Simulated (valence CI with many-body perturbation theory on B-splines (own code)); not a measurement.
## Es XCV in brief

Method: configuration interaction combined with many-body perturbation theory (CI+MBPT): three valence electrons over a frozen Dirac-Fock core [He], radial functions for each j: 9 s, 9 p, 8 d, 6 f, 3 g, 1 h, with the one-electron correlation potential Σ1 (screened to all orders), the two-electron term Σ2, the three-electron term Σ3, Breit, model QED; selected single and double excitations, second order for the rest, scaled by the run's own slope (own B-spline code, finite nucleus).

The last digits are not significant, and no measured levels were compared; by estimate large intervals hold to a few tenths of a per cent, small ones and those within an open d or f shell to about a per cent.

Levels are named by their leading jj configuration (3d3/2^4 stands for four electrons in 3d with j = 3/2), which in mixed levels can hold well under half, so a name can repeat and another be missing.

Rates and lifetimes use the calculated energies. Strong lines usually hold to 10 to 20 %, long lifetimes can be off by a factor of two.

Q: What is the ground level?

A: (2s^2 2p1/2) J=1/2, composition 100 % 2s2 2p 2P°, g = 0.564.

Q: Among levels below 202120 × 10³ cm⁻¹, which E1 lines absorb most strongly from the ground level?

A: to (2s^2 3d3/2) J=3/2 at 0.05205 nm, f = 0.460; to (2s 2p1/2 2p3/2) J=3/2 at 0.1941 nm, f = 0.306; to (2s 2p1/2 3p1/2) J=3/2 at 0.05557 nm, f = 0.185.

Q: How well does LS coupling describe the low levels?

A: Among the lowest 20 levels the leading LS term, summed over configurations, holds 76 % on average. For single configurations the figures are 75 % in LS and 100 % in jj coupling. Terms mix most in the J = 1/2 level at 3737.0 × 10³ cm⁻¹, where the leading one holds 46 %.

Q: Name the longest-lived excited levels whose lifetime is computed, and their main decay.

A: (2s 2p1/2 2p3/2) J=5/2 at 50558 × 10³ cm⁻¹ lives 24.2 ps, mostly by E2 to (2s 2p1/2^2) J=1/2; (2s 2p1/2^2) J=1/2 at 3737.0 × 10³ cm⁻¹ lives 17.7 ps, mostly by E1 to (2s^2 2p1/2) J=1/2.

Q: Where does the other parity begin?

A: At (2s 2p1/2^2) J=1/2, 3737.0 × 10³ cm⁻¹.

Q: What is the ionisation energy?

A: 38092 eV; NIST lists 38100 ± 400 eV (theoretical).

Q: What are the static dipole polarisabilities of the lowest levels?

A: (2s^2 2p1/2) J=1/2 3.14e-05 bohr³, of which the core gives 4.82e-08.

The run behind this needed 8.8 s of wall time on one thread of Arm Neoverse V2. The host was shared, so the time is rough.
